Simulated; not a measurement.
**Pulling the pair apart**

The pair of Cu⁺ (SMILES [Cu+], atom 1) and OCS (SMILES O=C=S, atoms 2–4), both closed shells, in one local arrangement (a lower one may exist), relaxed at PBE0-D4/def2-TZVP:

Cu1  (-0.124, -0.071, -2.382)
O2  (-0.253, -0.139, -0.456)
C3  (0.021, 0.013, 0.681)
S4  (0.355, 0.197, 2.157)
(Å)

OCS is shifted rigidly along the line between the mean atom positions of the two fragments (negative: closer). Counterpoise interaction energies in kcal/mol. Basis: def2-TZVPPD; cores frozen in the correlated methods. The 3s and 3p shells of Cu and Zn are frozen; filled d shells are correlated.

```csv
shift (Å),MP2,wB97M-V,r2SCAN-D4
-0.19,-21.18,-23.52,-31.52
-0.10,-24.84,-27.75,-34.17
0.00,-25.88,-29.05,-34.22
0.10,-25.43,-28.66,-32.83
0.23,-23.57,-26.64,-29.79
0.48,-19.05,-21.55,-23.44
0.97,-12.01,-13.42,-14.16
1.93,-5.61,-6.17,-6.31
```

(1) What does CCSD(T) give at these shifts? (To be estimated.)

The T1 diagnostic stays at or below 0.023.

Answers

(1) The calculation gives: -19.54, -24.00, -25.58, -25.48, -23.90, -19.55, -12.44, -5.85 kcal/mol. For zero shift, CCSD(T) at an estimated basis limit (MP2 extrapolated from triple and quadruple zeta, plus CCSD(T) − MP2 in triple zeta) gives -28.45 kcal/mol. These are counterpoise interaction energies, counted from the two frozen fragments.

For scale, one of the runs: CCSD(T)/def2-TZVPPD, 195 basis functions, launched by `dft run in.yaml --threads 4 --pin off --events-out ev --progress --plain --max-ram 9574MiB`. Hardware: 4 CPU threads of an Intel Xeon 6975P-C, shared host. Wall time 8 s; peak host memory 1.6 GiB.
